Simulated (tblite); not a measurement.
Species: 2-chlorobenzonitrile, C₇H₄ClN.
Numbering: `[N:1]#[C:2][c:3]1[cH:4][cH:5][cH:6][cH:7][c:8]1[Cl:9]` (hydrogens: H10 on C4; H11 on C5; H12 on C6; H13 on C7)

Computed with GFN2-xTB (tblite), gas phase: Langevin dynamics at 400 K from the optimised GFN2-xTB geometry, time step 0.5 fs, friction 0.01 fs⁻¹, 2000 steps.

Start geometry:
```
atom  x, y, z in Å
N1      3.434    1.053   -0.180
C2      2.341    0.714   -0.121
C3      0.985    0.319   -0.051
C4     -0.016    1.290    0.007
C5     -1.343    0.913    0.075
C6     -1.682   -0.432    0.085
C7     -0.700   -1.406    0.028
C8      0.633   -1.034   -0.039
Cl9     1.868   -2.239   -0.110
H10     0.266    2.333   -0.003
H11    -2.113    1.667    0.119
H12    -2.719   -0.726    0.137
H13    -0.959   -2.452    0.035
```

The statistics below take the 31 frames saved every 25 fs from 250 to 1000 fs; their kinetic temperature (all 3N coordinates) averages 417 K.

**Question.** How do the bond lengths spread?

**Answer.** 
```json
{"bond": "N1≡C2", "start (Å)": "1.146", "mean (Å)": "1.147", "standard deviation (Å)": "0.015", "shortest (Å)": "1.112", "longest (Å)": "1.170"}
{"bond": "C2–C3", "start (Å)": "1.415", "mean (Å)": "1.423", "standard deviation (Å)": "0.029", "shortest (Å)": "1.372", "longest (Å)": "1.491"}
{"bond": "C3–C4", "start (Å)": "1.396", "mean (Å)": "1.395", "standard deviation (Å)": "0.027", "shortest (Å)": "1.346", "longest (Å)": "1.450"}
{"bond": "C4–C5", "start (Å)": "1.381", "mean (Å)": "1.386", "standard deviation (Å)": "0.028", "shortest (Å)": "1.336", "longest (Å)": "1.438"}
{"bond": "C5–C6", "start (Å)": "1.387", "mean (Å)": "1.385", "standard deviation (Å)": "0.019", "shortest (Å)": "1.339", "longest (Å)": "1.417"}
{"bond": "C6–C7", "start (Å)": "1.385", "mean (Å)": "1.385", "standard deviation (Å)": "0.027", "shortest (Å)": "1.323", "longest (Å)": "1.434"}
{"bond": "C7–C8", "start (Å)": "1.385", "mean (Å)": "1.393", "standard deviation (Å)": "0.030", "shortest (Å)": "1.336", "longest (Å)": "1.480"}
{"bond": "C8–Cl9", "start (Å)": "1.727", "mean (Å)": "1.738", "standard deviation (Å)": "0.042", "shortest (Å)": "1.653", "longest (Å)": "1.809"}
{"bond": "C3–C8", "start (Å)": "1.398", "mean (Å)": "1.405", "standard deviation (Å)": "0.032", "shortest (Å)": "1.339", "longest (Å)": "1.464"}
{"bond": "C4–H10", "start (Å)": "1.080", "mean (Å)": "1.085", "standard deviation (Å)": "0.034", "shortest (Å)": "1.018", "longest (Å)": "1.178"}
{"bond": "C5–H11", "start (Å)": "1.079", "mean (Å)": "1.087", "standard deviation (Å)": "0.036", "shortest (Å)": "1.019", "longest (Å)": "1.194"}
{"bond": "C6–H12", "start (Å)": "1.079", "mean (Å)": "1.085", "standard deviation (Å)": "0.036", "shortest (Å)": "1.024", "longest (Å)": "1.194"}
{"bond": "C7–H13", "start (Å)": "1.078", "mean (Å)": "1.083", "standard deviation (Å)": "0.027", "shortest (Å)": "1.025", "longest (Å)": "1.121"}
```

**Question.** Give the same statistics for bond angles, one of each kind among heavy atoms.

**Answer.** 
```json
{"angle": "N1–C2–C3", "start (°)": "179.0", "mean (°)": "172.1", "standard deviation (°)": "3.8", "smallest (°)": "162.8", "largest (°)": "178.1"}
{"angle": "C2–C3–C4", "start (°)": "119.7", "mean (°)": "120.3", "standard deviation (°)": "4.2", "smallest (°)": "114.0", "largest (°)": "130.1"}
{"angle": "C2–C3–C8", "start (°)": "120.8", "mean (°)": "120.0", "standard deviation (°)": "3.7", "smallest (°)": "110.8", "largest (°)": "127.1"}
{"angle": "C4–C3–C8", "start (°)": "119.5", "mean (°)": "119.3", "standard deviation (°)": "3.1", "smallest (°)": "111.9", "largest (°)": "128.1"}
{"angle": "C3–C4–C5", "start (°)": "120.1", "mean (°)": "120.2", "standard deviation (°)": "3.2", "smallest (°)": "114.2", "largest (°)": "127.6"}
{"angle": "C4–C5–C6", "start (°)": "120.0", "mean (°)": "119.7", "standard deviation (°)": "2.9", "smallest (°)": "114.3", "largest (°)": "125.8"}
{"angle": "C5–C6–C7", "start (°)": "120.5", "mean (°)": "120.5", "standard deviation (°)": "3.2", "smallest (°)": "113.3", "largest (°)": "127.4"}
{"angle": "C6–C7–C8", "start (°)": "119.7", "mean (°)": "119.6", "standard deviation (°)": "3.2", "smallest (°)": "112.4", "largest (°)": "125.7"}
{"angle": "C7–C8–Cl9", "start (°)": "120.2", "mean (°)": "120.0", "standard deviation (°)": "4.7", "smallest (°)": "112.2", "largest (°)": "130.6"}
{"angle": "C3–C8–C7", "start (°)": "120.1", "mean (°)": "119.6", "standard deviation (°)": "3.4", "smallest (°)": "113.7", "largest (°)": "127.4"}
{"angle": "C3–C8–Cl9", "start (°)": "119.7", "mean (°)": "119.5", "standard deviation (°)": "4.9", "smallest (°)": "110.1", "largest (°)": "129.0"}
```

**Question.** How far does each atom move about its mean position (frames aligned on the start, all atoms weighted alike), and what rms force does it feel?

**Answer.** 
```json
{"atom": "N1", "rms displacement (Å)": "0.20", "rms force (eV/Å)": "2.00"}
{"atom": "C2", "rms displacement (Å)": "0.09", "rms force (eV/Å)": "2.13"}
{"atom": "C3", "rms displacement (Å)": "0.10", "rms force (eV/Å)": "1.89"}
{"atom": "C4", "rms displacement (Å)": "0.09", "rms force (eV/Å)": "2.23"}
{"atom": "C5", "rms displacement (Å)": "0.09", "rms force (eV/Å)": "1.79"}
{"atom": "C6", "rms displacement (Å)": "0.09", "rms force (eV/Å)": "2.00"}
{"atom": "C7", "rms displacement (Å)": "0.08", "rms force (eV/Å)": "2.36"}
{"atom": "C8", "rms displacement (Å)": "0.12", "rms force (eV/Å)": "2.12"}
{"atom": "Cl9", "rms displacement (Å)": "0.15", "rms force (eV/Å)": "0.93"}
{"atom": "H10", "rms displacement (Å)": "0.20", "rms force (eV/Å)": "1.19"}
{"atom": "H11", "rms displacement (Å)": "0.17", "rms force (eV/Å)": "1.29"}
{"atom": "H12", "rms displacement (Å)": "0.16", "rms force (eV/Å)": "1.16"}
{"atom": "H13", "rms displacement (Å)": "0.14", "rms force (eV/Å)": "1.04"}
```

The displacements run from 0.08 to 0.20 Å.

**Question.** How widely does the potential energy scatter, against a harmonic estimate?

**Answer.** Mean 0.58 eV above the start, standard deviation 0.141 eV, range 0.34 to 0.90 eV. For 33 classical harmonic modes at 400 K the canonical values are 33kT/2 = 0.57 eV and kT·√(33/2) = 0.140 eV.

The run is classical and short, so these are rough statistics of one trajectory.

The cost below is that of the whole dynamics run. Time: 45 s of wall time; peak memory 0.18 GiB. Hardware: AMD EPYC, one thread (shared host).
